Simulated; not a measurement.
All-electron atom: No in [Rn] 5f14 7s2. Calculated with a radial shooting solver on a logarithmic mesh with Libxc functionals: Dirac Kohn-Sham, PBE, spin-unpolarised, spherical densities, finite nucleus; Fermi nuclear charge, rms radius 5.9 fm (estimated from 0.836 A^(1/3) + 0.57 fm).

Radial electron density D(r) = 4 pi r^2 rho(r):

```
   r/bohr * D(r) (the largest magnitude, 202, reaches the edge; | marks zero)
0.0007958 |        *
0.0009338 |         *
 0.001105 |            *
 0.001296 |              *
 0.001521 |                 *
 0.001785 |                    *
 0.002095 |                       *
 0.002458 |                           *
 0.002885 |                               *
 0.003386 |                                   *
 0.003973 |                                      *
   0.0047 |                                         *
 0.005515 |                                            *
 0.006472 |                                             *
 0.007595 |                                             *
 0.008913 |                                            *
  0.01046 |                                          *
  0.01227 |                                        *
   0.0144 |                                       *
   0.0169 |                                       *
     0.02 |                                         *
  0.02347 |                                             *
  0.02754 |                                                  *
  0.03232 |                                                     *
  0.03792 |                                                      *
   0.0445 |                                                   *
  0.05222 |                                               *
  0.06129 |                                            *
  0.07192 |                                              *
  0.08508 |                                                  *
  0.09984 |                                                      *
   0.1172 |                                                   *
   0.1375 |                                            *
   0.1613 |                                    *
   0.1893 |                                    *
   0.2222 |                                       *
   0.2607 |                                        *
    0.306 |                                  *
    0.362 |                       *
   0.4248 |                *
   0.4985 |              *
    0.585 |              *
   0.6865 |             *
   0.8056 |          *
   0.9453 |       *
    1.109 |     *
    1.302 |   *
     1.54 |  *
    1.807 | *
    2.121 |*
    2.489 |*
    2.921 *
    3.427 *
    4.022 *
     4.72 *
    5.539 *
    6.552 *
    7.689 *
    9.023 *
    10.59 *
    12.43 *
```

D(r) has 5 maxima, at r = 0.00712, 0.0361, 0.102, 0.247, 0.549 bohr, and minima at 0.0155, 0.0633, 0.178, 0.515 bohr, inside which lie 2.13, 10.74, 30.25, 64.26 electrons.

Time and hardware: the calculation behind this took 0.24 s (wall time) on one thread (processor not recorded).
